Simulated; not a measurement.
Reaction (silylene formation by 1,1-elimination): `O=C[SiH2][SiH2]F` → `O=C[SiH2]F` + `[SiH2]`

Isolated molecules relaxed with PBE0-D4/def2-TZVP; ΔE leaves out vibrations. CCSD(T)/CBS is the MP2 limit (def2-TZVPP, def2-QZVPP) plus CCSD(T) − MP2 in def2-TZVPP, frozen cores. This one scheme is used for every species. Functionals use def2-TZVPP. B3LYP here is the variant with VWN-RPA as its local correlation; programs differ in this. Each species was taken in one conformer, which may not be the lowest.

Q: Is it downhill or uphill in electronic energy at CCSD(T)/CBS, and by how much? (An estimate is asked.)

A: The calculation gave: Uphill: ΔE = +230.0 kJ/mol.

Q: What do these levels give: r2SCAN-D4, ωB97X-V, B3LYP, HF/def2-TZVPP, HF/def2-QZVPP, MP2/def2-QZVPP? (An estimate is asked.)

A: the program gave: r2SCAN-D4 253.9, ωB97X-V 242.3, B3LYP 214.9, HF/def2-TZVPP 204.0, HF/def2-QZVPP 204.2, MP2/def2-QZVPP 240.3 kJ/mol.

Largest T1 diagnostic among the species: 0.015.

From PBE to PBE0 (25 % exact exchange), in def2-TZVPP and without D4, ΔE moves by +5.5 kJ/mol. The D4 term adds +13.2 kJ/mol with B3LYP and +7.2 kJ/mol with PBE0; it sums over pairs of atoms, weighted by their polarisabilities, and B3LYP, whose exchange is more repulsive, gets the larger term. In def2-TZVPP, CCSD(T) changes the Hartree–Fock value by +18.5 kJ/mol (the triples alone add +5.4 kJ/mol) and MP2 changes it by +32.0 kJ/mol.

Wall-clock times of runs on species here (3 to 10 atoms): PBE0-D4/def2-TZVPP single point (3 runs), 0.25 to 2.8 s each; r2SCAN-D4/def2-TZVPP single point (3 runs), 0.55 to 4.6 s each; PBE0-D4/def2-TZVP relaxation (3 runs), 1.3 to 33 s each; CCSD(T)/def2-TZVPP single point (3 runs), 0.35 s to 2.3 min each. They ran on 2 to 4 threads of AMD EPYC 7B13 or Arm Neoverse V1 (where recorded). Some hosts were shared, and the program was a development build.
